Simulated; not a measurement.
S+, 15 electrons, occupied as [Ne] 3s2 3p2.5 4p0.5 (fractional occupations, a model configuration). Calculated with a radial shooting solver on a logarithmic mesh with Libxc functionals: Dirac Kohn-Sham, BLYP, spin-unpolarised, spherical densities, finite nucleus; open shells fill j = l - 1/2 first; Fermi nuclear charge, rms radius 3.2611 fm.

Normalised radial functions P(r) = r R(r) (large component), r in bohr:

| r | 2s1/2 | 2p3/2 | 3d3/2 |
|---|---|---|---|
| 0.00713 | 0.2217 | 0.0063 | 0.0000 |
| 0.008168 | 0.2494 | 0.0082 | 0.0000 |
| 0.009433 | 0.2818 | 0.0108 | 0.0000 |
| 0.01081 | 0.3153 | 0.0140 | 0.0000 |
| 0.01238 | 0.3515 | 0.0182 | 0.0000 |
| 0.01419 | 0.3903 | 0.0235 | 0.0000 |
| 0.01625 | 0.4313 | 0.0304 | 0.0000 |
| 0.01877 | 0.4766 | 0.0397 | 0.0000 |
| 0.0215 | 0.5204 | 0.0510 | 0.0001 |
| 0.02464 | 0.5638 | 0.0653 | 0.0001 |
| 0.02823 | 0.6054 | 0.0833 | 0.0001 |
| 0.0326 | 0.6453 | 0.1073 | 0.0002 |
| 0.03735 | 0.6764 | 0.1357 | 0.0003 |
| 0.04279 | 0.6979 | 0.1708 | 0.0005 |
| 0.04902 | 0.7063 | 0.2137 | 0.0007 |
| 0.05616 | 0.6974 | 0.2656 | 0.0010 |
| 0.06486 | 0.6643 | 0.3318 | 0.0015 |
| 0.07431 | 0.6061 | 0.4058 | 0.0021 |
| 0.08514 | 0.5176 | 0.4917 | 0.0031 |
| 0.09754 | 0.3956 | 0.5895 | 0.0043 |
| 0.1117 | 0.2387 | 0.6984 | 0.0061 |
| 0.1291 | 0.0355 | 0.8237 | 0.0087 |
| 0.1479 | -0.1871 | 0.9480 | 0.0121 |
| 0.1694 | -0.4315 | 1.0732 | 0.0167 |
| 0.1941 | -0.6857 | 1.1927 | 0.0227 |
| 0.2223 | -0.9341 | 1.2988 | 0.0307 |
| 0.2568 | -1.1704 | 1.3864 | 0.0416 |
| 0.2942 | -1.3481 | 1.4366 | 0.0548 |
| 0.3371 | -1.4641 | 1.4472 | 0.0713 |
| 0.3862 | -1.5062 | 1.4133 | 0.0916 |
| 0.4424 | -1.4700 | 1.3339 | 0.1161 |
| 0.5109 | -1.3517 | 1.2042 | 0.1471 |
| 0.5854 | -1.1790 | 1.0472 | 0.1812 |
| 0.6707 | -0.9691 | 0.8693 | 0.2201 |
| 0.7684 | -0.7470 | 0.6852 | 0.2631 |
| 0.8803 | -0.5367 | 0.5097 | 0.3096 |
| 1.017 | -0.3476 | 0.3472 | 0.3610 |
| 1.165 | -0.2112 | 0.2244 | 0.4100 |
| 1.334 | -0.1165 | 0.1336 | 0.4561 |
| 1.529 | -0.0577 | 0.0725 | 0.4957 |
| 1.752 | -0.0252 | 0.0353 | 0.5252 |
| 2.023 | -0.0090 | 0.0145 | 0.5429 |
| 2.318 | -0.0029 | 0.0054 | 0.5449 |
| 2.655 | -0.0008 | 0.0017 | 0.5318 |
| 3.042 | -0.0002 | 0.0005 | 0.5037 |
| 3.513 | 0.0000 | 0.0001 | 0.4582 |
| 4.025 | 0.0000 | 0.0000 | 0.4019 |
| 4.611 | 0.0000 | 0.0000 | 0.3372 |
| 5.283 | 0.0000 | 0.0000 | 0.2694 |
| 6.053 | 0.0000 | 0.0000 | 0.2027 |
| 6.99 | 0.0000 | 0.0000 | 0.1385 |
| 8.008 | 0.0000 | 0.0000 | 0.0884 |
| 9.175 | 0.0000 | 0.0000 | 0.0511 |
| 10.51 | 0.0000 | 0.0000 | 0.0263 |
| 12.04 | 0.0000 | 0.0000 | 0.0119 |
| 13.91 | 0.0000 | 0.0000 | 0.0044 |
| 15.93 | 0.0000 | 0.0000 | 0.0014 |
| 18.26 | 0.0000 | 0.0000 | 0.0004 |

2s1/2: eigenvalue -227.16 eV, 1 radial node at r = 0.132 bohr, <r> = 0.479 bohr, 90 % of the charge inside 0.751 bohr. 2p3/2: eigenvalue -171.79 eV, 0 radial nodes, <r> = 0.443 bohr, 90 % of the charge inside 0.738 bohr. 3d3/2 (empty): eigenvalue -5.867 eV, 0 radial nodes, <r> = 3.08 bohr, 90 % of the charge inside 5.16 bohr.

The calculation behind this took 0.07 s (wall time) on one thread (processor not recorded).
